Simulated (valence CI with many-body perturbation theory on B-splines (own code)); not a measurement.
# Fr XXXVII: M1 decay

Computed by relativistic CI+MBPT: five valence electrons over a frozen Dirac-Fock core [Kr] 4d10, a basis of 7 s, 7 p, 7 d, 7 f, 4 g, 2 h functions for each j, with the one-electron correlation potential Σ1 (screened to all orders), the two-electron term Σ2, the three-electron term Σ3, Breit, model QED; selected single and double excitations, second order for the rest, scaled by the run's own slope (own B-spline code, finite nucleus).

No measured spectrum was set against this ion. As an estimate, large intervals hold to a few tenths of a per cent, small ones and those within an open d or f shell to about a per cent. Core correlation moves these levels by up to 7600 cm⁻¹, and in measured spectra 5 to 20 % of such shifts remained as error; rates that hang on mixing are uncertain with them. Among the levels kept, up to 650 cm⁻¹ of a level comes from second order outside the variational space, and about a tenth of that is noise between levels of different J, which matters for small intervals. Only levels of the ground parity were solved; by the run's estimate the other parity begins above the list, which can be wrong where configurations are misplaced.

Lines 1 to 50 of 120 in falling wavelength, among levels below 27.740 eV, chosen from the decays that carry over 1 % of a level's rate. Wavelengths and rates use the calculated energies. Weak lines are less certain than strong ones. Lines between different terms over intervals too small for the method are left out, as are lines whose strength nearly cancels. Where a level lies close to another of its J and parity, the split of strength between their lines is uncertain.

Levels are named by their leading jj configuration (3d3/2^4 stands for four electrons in 3d with j = 3/2), which in mixed levels can hold well under half, so a name can repeat and another be missing. Letters in brackets count levels of one name in rising energy.

| λ vac (nm) | Upper | Lower | Type | A (s⁻¹) | Branch % |
| --- | --- | --- | --- | --- | --- |
| 2155 | (4f5/2^3 4f7/2^2) J=21/2 | (4f5/2^3 4f7/2^2) J=19/2 | M1 | 1.18e+00 | 100.0 |
| 1564 | (4f5/2^4 4f7/2) J=13/2 | (4f5/2^4 4f7/2) J=11/2 [a] | M1 | 7.70e+00 | 33.7 |
| 1276 | (4f5/2^3 4f7/2^2) J=17/2 [b] | (4f5/2^3 4f7/2^2) J=19/2 | M1 | 1.04e+00 | 3.0 |
| 1260 | (4f5/2^4 4f7/2) J=1/2 | (4f5/2^4 4f7/2) J=3/2 [a] | M1 | 3.88e+01 | 99.1 |
| 975.5 | (4f5/2^4 4f7/2) J=13/2 | (4f5/2^4 4f7/2) J=15/2 | M1 | 1.52e+01 | 66.3 |
| 966.4 | (4f5/2^3 4f7/2^2) J=17/2 [b] | (4f5/2^3 4f7/2^2) J=15/2 [b] | M1 | 1.32e+01 | 37.3 |
| 705.8 | (4f5/2^4 4f7/2) J=11/2 [a] | (4f5/2^4 4f7/2) J=9/2 [a] | M1 | 1.29e+02 | 100.0 |
| 702.8 | (4f5/2^4 4f7/2) J=3/2 [b] | (4f5/2^3 4f7/2^2) J=5/2 [b] | M1 | 3.11e+01 | 1.4 |
| 621.7 | (4f5/2^3 4f7/2^2) J=9/2 [c] | (4f5/2^3 4f7/2^2) J=7/2 [a] | M1 | 5.88e+01 | 1.3 |
| 576.9 | (4f5/2^4 4f7/2) J=7/2 [b] | (4f5/2^4 4f7/2) J=9/2 [a] | M1 | 2.89e+01 | 1.1 |
| 569.9 | (4f5/2^4 4f7/2) J=11/2 [b] | (4f5/2^4 4f7/2) J=9/2 [b] | M1 | 1.05e+02 | 7.0 |
| 533.4 | (4f5/2^4 4f7/2) J=9/2 [b] | (4f5/2^4 4f7/2) J=7/2 [b] | M1 | 2.02e+02 | 20.3 |
| 510.4 | (4f5/2^3 4f7/2^2) J=19/2 | (4f5/2^3 4f7/2^2) J=17/2 [a] | M1 | 1.53e+02 | 100.0 |
| 456.4 | (4f5/2^4 4f7/2) J=9/2 [b] | (4f5/2^4 4f7/2) J=11/2 [a] | M1 | 3.07e+01 | 3.1 |
| 415.8 | (4f5/2^3 4f7/2^2) J=5/2 [d] | (4f5/2^3 4f7/2^2) J=7/2 [b] | M1 | 9.01e+01 | 1.4 |
| 387.6 | (4f5/2^4 4f7/2) J=3/2 [b] | (4f5/2^3 4f7/2^2) J=5/2 [a] | M1 | 1.27e+02 | 5.9 |
| 364.5 | (4f5/2^3 4f7/2^2) J=17/2 [b] | (4f5/2^3 4f7/2^2) J=17/2 [a] | M1 | 8.79e+00 | 24.9 |
| 350.3 | (4f5/2^3 4f7/2^2) J=15/2 [b] | (4f5/2^3 4f7/2^2) J=13/2 [a] | M1 | 3.96e+02 | 10.6 |
| 341.5 | (4f5/2^4 4f7/2) J=9/2 [a] | (4f5/2^4 4f7/2) J=7/2 [a] | M1 | 1.46e+03 | 100.0 |
| 323.6 | (4f5/2^3 4f7/2^2) J=5/2 [a] | (4f5/2^4 4f7/2) J=7/2 [b] | M1 | 5.11e+02 | 4.6 |
| 320.7 | (4f5/2^3 4f7/2^2) J=7/2 [a] | (4f5/2^3 4f7/2^2) J=5/2 [a] | M1 | 4.05e+02 | 4.4 |
| 302.4 | (4f5/2^4 4f7/2) J=11/2 [b] | (4f5/2^4 4f7/2) J=13/2 | M1 | 9.47e+01 | 6.3 |
| 296.0 | (4f5/2^3 4f7/2^2) J=15/2 [b] | (4f5/2^3 4f7/2^2) J=15/2 [a] | M1 | 6.33e+01 | 1.7 |
| 287.3 | (4f5/2^4 4f7/2) J=7/2 [b] | (4f5/2^4 4f7/2) J=5/2 | M1 | 1.58e+03 | 58.0 |
| 286.8 | (4f5/2^3 4f7/2^2) J=3/2 [b] | (4f5/2^4 4f7/2) J=3/2 [b] | M1 | 1.21e+02 | 2.1 |
| 279.4 | (4f5/2^3 4f7/2^2) J=11/2 [b] | (4f5/2^3 4f7/2^2) J=11/2 [a] | M1 | 4.93e+02 | 13.7 |
| 279.4 | (4f5/2^3 4f7/2^2) J=9/2 [b] | (4f5/2^3 4f7/2^2) J=9/2 [a] | M1 | 3.54e+02 | 4.5 |
| 277.2 | (4f5/2^4 4f7/2) J=9/2 [b] | (4f5/2^4 4f7/2) J=9/2 [a] | M1 | 3.08e+01 | 3.1 |
| 271.8 | (4f5/2^3 4f7/2^2) J=9/2 [c] | (4f5/2^3 4f7/2^2) J=9/2 [a] | M1 | 4.19e+02 | 9.2 |
| 266.2 | (4f5/2^3 4f7/2^2) J=7/2 [b] | (4f5/2^3 4f7/2^2) J=5/2 [a] | M1 | 1.55e+02 | 1.2 |
| 261.1 | (4f5/2^3 4f7/2^2) J=13/2 [b] | (4f5/2^3 4f7/2^2) J=13/2 [a] | M1 | 8.98e+01 | 2.8 |
| 253.5 | (4f5/2^3 4f7/2^2) J=13/2 [b] | (4f5/2^3 4f7/2^2) J=11/2 [a] | M1 | 7.55e+02 | 23.4 |
| 253.4 | (4f5/2^4 4f7/2) J=11/2 [b] | (4f5/2^4 4f7/2) J=11/2 [a] | M1 | 6.34e+01 | 4.2 |
| 244.6 | (4f5/2^3 4f7/2^2) J=9/2 [b] | (4f5/2^4 4f7/2) J=11/2 [b] | M1 | 3.91e+02 | 4.9 |
| 243.9 | (4f5/2^3 4f7/2^2) J=15/2 [a] | (4f5/2^4 4f7/2) J=13/2 | M1 | 6.77e+02 | 12.2 |
| 241.6 | (4f5/2^3 4f7/2^2) J=9/2 [a] | (4f5/2^4 4f7/2) J=7/2 [b] | M1 | 1.72e+02 | 1.1 |
| 238.8 | (4f5/2^3 4f7/2^2) J=9/2 [c] | (4f5/2^4 4f7/2) J=11/2 [b] | M1 | 5.03e+01 | 1.1 |
| 234.1 | (4f5/2^3 4f7/2^2) J=5/2 [c] | (4f5/2^3 4f7/2^2) J=5/2 [b] | M1 | 1.75e+02 | 1.6 |
| 230.7 | (4f5/2^3 4f7/2^2) J=7/2 [a] | (4f5/2^4 4f7/2) J=9/2 [b] | M1 | 3.28e+02 | 3.6 |
| 226.6 | (4f5/2^3 4f7/2^2) J=17/2 [b] | (4f5/2^3 4f7/2^2) J=15/2 [a] | M1 | 9.02e+00 | 25.5 |
| 219.2 | (4f5/2^3 4f7/2^2) J=3/2 [b] | (4f5/2^3 4f7/2^2) J=3/2 [a] | M1 | 7.70e+01 | 1.3 |
| 216.3 | (4f5/2^3 4f7/2^2) J=13/2 [a] | (4f5/2^4 4f7/2) J=13/2 | M1 | 3.19e+03 | 58.4 |
| 214.8 | (4f5/2^3 4f7/2^2) J=5/2 [d] | (4f5/2^3 4f7/2^2) J=3/2 [a] | M1 | 1.92e+03 | 29.4 |
| 214.5 | (4f5/2^4 4f7/2) J=7/2 [b] | (4f5/2^4 4f7/2) J=7/2 [a] | M1 | 8.17e+02 | 30.0 |
| 209.1 | (4f5/2^3 4f7/2^2) J=11/2 [b] | (4f5/2^4 4f7/2) J=11/2 [b] | M1 | 2.80e+02 | 7.8 |
| 208.4 | (4f5/2^3 4f7/2^2) J=13/2 [c] | (4f5/2^3 4f7/2^2) J=15/2 [a] | M1 | 1.86e+02 | 3.6 |
| 203.7 | (4f5/2^3 4f7/2^2) J=3/2 [b] | (4f5/2^3 4f7/2^2) J=5/2 [b] | M1 | 2.15e+02 | 3.8 |
| 199.5 | (4f5/2^4 4f7/2) J=7/2 [a] | (4f5/2^5) J=5/2 | M1 | 6.29e+03 | 100.0 |
| 195.1 | (4f5/2^3 4f7/2^2) J=15/2 [a] | (4f5/2^4 4f7/2) J=15/2 | M1 | 4.87e+03 | 87.8 |
| 194.2 | (4f5/2^3 4f7/2^2) J=13/2 [b] | (4f5/2^4 4f7/2) J=11/2 [b] | M1 | 3.50e+02 | 10.8 |

Run time: the calculation behind this took 9.8 min of wall time on one thread of Intel Xeon at 2.3 GHz. The host was shared, so the time is rough.
